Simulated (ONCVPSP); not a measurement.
## einsteinium: excitation energies, all-electron against ONCV

ONCVPSP 4.0.1 input, shortened (lines: element, Z, core and valence counts, functional; n l f; lmax; l rc ep ncon nbas qcut; lloc lpopt rc5 dvloc0; l nproj debl; icmod fcfact rcfact), PBE, scalar-relativistic:

```
  Es 99.00   13    5        4      upf
    1    0    2.00
    2    0    2.00
    2    1    6.00
    3    0    2.00
    3    1    6.00
    3    2   10.00
    4    0    2.00
    4    1    6.00
    4    2   10.00
    4    3   14.00
    5    0    2.00
    5    1    6.00
    5    2   10.00
    5    3   11.00
    6    0    2.00
    6    1    6.00
    7    0    1.00
    7    1    1.00
    3
    0    1.96    0.00    3    8    4.80
    1    1.84    0.00    4    8    4.60
    2    1.92    0.07    4    9    4.10
    3    1.28    0.00    3    8   12.80
    4    5    0.80    3.00
    0    2    2.70
    1    2    0.50
    2    2    2.20
    3    2    3.20
    3    2.25    1.25
```

In the d channel the program set the typed energies aside and used 0.050, 2.250 Ha.

Energies are relative to the spin-unpolarised reference configuration 5f11 6s2 6p6 7s1 7p1; without spin polarisation the order of configurations can differ from experiment.

```json
{"valence configuration": "5f11 6s2 6p6 7s2 7p0", "charge": "0", "ΔE all-electron (eV)": "-3.323", "error AE − PS (meV)": "+2.7"}
{"valence configuration": "5f11 6s2 6p6 7s1 7p0", "charge": "+1", "ΔE all-electron (eV)": "3.341", "error AE − PS (meV)": "-2.3"}
{"valence configuration": "5f11 6s2 6p6 7s0 7p0", "charge": "+2", "ΔE all-electron (eV)": "15.820", "error AE − PS (meV)": "-10"}
{"valence configuration": "5f11 6s2 6p6 7s1.5 7p0", "charge": "+0.5", "ΔE all-electron (eV)": "-0.673", "error AE − PS (meV)": "+0.7"}
```

Note: ghosts flagged at negative energy: s at -548.3 eV, p at -291.4 eV, d at -48.8 eV; GHOST(+) flagged for s at 72.5 eV. A true bound ghost makes a file unfit for plane-wave use.

Time and hardware: the ONCVPSP run behind this took 8.2 s on one thread (processor not recorded).
